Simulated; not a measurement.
Harmonic frequencies (cm⁻¹) at PBE0-D4/def2-TZVP from the program: 116, 151, 206, 551, 611, 705, 789, 1177, 1190, 1227, 1484, 1493, 1501, 1926, 1962, 3001, 3066, 3082.

(1) Which molecule is it?
A. `C[O][AlH2]`
B. `[CH3][AlH][OH]`
C. `[NH2][Al]([NH2])[F]`
D. `[CH3][AlH][C]#N`

## Answers

(1) A.

Wall-clock times of runs on species here: PBE0-D4/def2-TZVP vibrational analysis (4 runs), 27 s to 2.6 min each. They ran on 2 to 4 threads of AMD EPYC 7R13 or Arm Neoverse V2 (where recorded). Some shared hosts; development build.
